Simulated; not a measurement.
Reactions of BrGaH4O2Si, SMILES `[OH][Ga]([Br])[O][SiH3]`.

Isolated molecules relaxed with PBE0-D4/def2-TZVP; ΔE leaves out vibrations. CBS: MP2 limit from def2 TZ/QZ plus the TZ coupled-cluster correction, frozen cores. This one scheme is used for every species. Functionals use def2-TZVPP. B3LYP here is the variant with VWN-RPA as its local correlation; programs differ in this. For Br, Ga outer-core shells are correlated without core-valence functions, which leaves a few kJ/mol of doubt a bond. Scalar relativity is left out up to krypton. One conformer a species, not always the lowest.

```
                                                            reaction  CCSD/CBS(def2) (eV)  r2SCAN-D4 (eV)  MP2/CBS(def2) (eV)  B3LYP-D4 (eV)  CCSD(T)/CBS(def2) (eV)
  `[OH][Ga]([Br])[O][SiH3]` + H₂O → `[OH][Ga]([OH])[Br]` + `O[SiH3]`                 0.18            0.11                0.18           0.15                    0.18
`[OH][Ga]([Br])[O][SiH3]` + CH₃OH → `C[O][Ga]([OH])[Br]` + `O[SiH3]`                 0.19            0.15                0.16           0.17                    0.18
   `[OH][Ga]([Br])[O][SiH3]` + HBr → `[SiH3][O][Ga]([Br])[Br]` + H₂O                -0.73           -0.69               -0.75          -0.71                   -0.72
        `[OH][Ga]([Br])[O][SiH3]` + H₂ → `[OH][GaH][Br]` + `O[SiH3]`                 0.42            0.43                0.53           0.43                    0.46
   `[OH][Ga]([Br])[O][SiH3]` + H₂S → `[OH][Ga]([SH])[O][SiH3]` + HBr                 0.38            0.35                0.36           0.37                    0.36
```

Largest T1 diagnostic: 0.014, for `[OH][Ga]([SH])[O][SiH3]`.

Wall-clock times of runs on species here (2 to 10 atoms): PBE0-D4/def2-TZVPP single point (12 runs), 0.05 to 12 s each on 2 to 4 threads; PBE0-D4/def2-TZVP vibrational analysis (12 runs), 0.15 s to 9.2 min each on 2 to 4 threads, plus one NVIDIA H100 GPU for 3 of the runs. They ran on various AMD EPYC and Arm Neoverse processors (where recorded). Some hosts and some GPUs were shared, so the times are rough. The program was a development build.
